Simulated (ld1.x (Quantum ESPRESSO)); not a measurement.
## Logarithmic derivatives: B (Z = 5), TM semilocal

```
Element                 : boron
Generator               : ld1.x (Quantum ESPRESSO) 7.5
Type                    : norm-conserving Troullier–Martins (semilocal form)
Functional              : LDA (PZ)
Relativity              : non-relativistic
Frozen core             : [He]
Valence charge          : 3
Reference configuration : 2s1.75 2p1.25
Partial waves           : 2s (bound): rc 1.65 bohr; 2p (bound): rc 3.95 bohr
Local potential         : the p channel
Core correction         : none
```

The phase is arctan(r·u′/u) with u = r·R(r), unwrapped; energies in Ry, scanned from -3 to 5 Ry. A pole is an energy at which the radial function vanishes at the test radius. The pseudo phase is shifted by a multiple of π to meet the all-electron one at the reference energy, and phase errors are pseudo minus all-electron; the curves can meet again beyond the range given. Levels narrower than the energy grid can be missing from the lists of poles.

Q: For each channel, where are the poles, and over which energies does the pseudopotential scatter like the atom?

A:

```tsv
channel	radius (bohr)	reference energy (Ry)	poles, all-electron	poles, pseudo	unbroken range about the reference energy with phases within 0.05 rad	phase error 1 Ry above the reference energy (rad)
s	4.30	-0.70	-0.65, 1.32, 4.43	-0.65, 1.30, 4.26	below 2.3	-0.015
p	4.30	-0.28	-0.20, 1.46, 4.25	-0.19, 1.88, 5.00	below 0.1	+0.760
```

Phases in the p channel:

```
E (Ry)  all-electron  pseudo
 -3.00         1.434   1.434
 -2.76         1.428   1.428
 -2.52         1.421   1.421
 -2.28         1.413   1.413
 -2.04         1.403   1.404
 -1.80         1.391   1.393
 -1.56         1.377   1.378
 -1.32         1.357   1.359
 -1.08         1.330   1.333
 -0.84         1.287   1.292
 -0.60         1.194   1.204
 -0.36         0.455   0.482
 -0.12        -1.707  -1.691
  0.12        -1.934  -1.880
  0.36        -2.324  -2.101
  0.60        -3.644  -2.727
  0.84        -4.374  -3.942
  1.08        -4.576  -4.394
  1.32        -4.673  -4.555
  1.56        -4.738  -4.639
  1.80        -4.796  -4.696
  2.04        -4.866  -4.741
  2.28        -4.979  -4.786
  2.52        -5.282  -4.838
  2.76        -6.653  -4.917
  3.00        -7.472  -5.083
  3.24        -7.660  -5.750
  3.48        -7.740  -7.236
  3.72        -7.788  -7.587
  3.96        -7.821  -7.701
  4.20        -7.848  -7.759
  4.44        -7.873  -7.797
  4.68        -7.898  -7.824
  4.92        -7.925  -7.847
```

Timing: the calculation behind this took 0.76 s of wall time on one thread (processor not recorded).
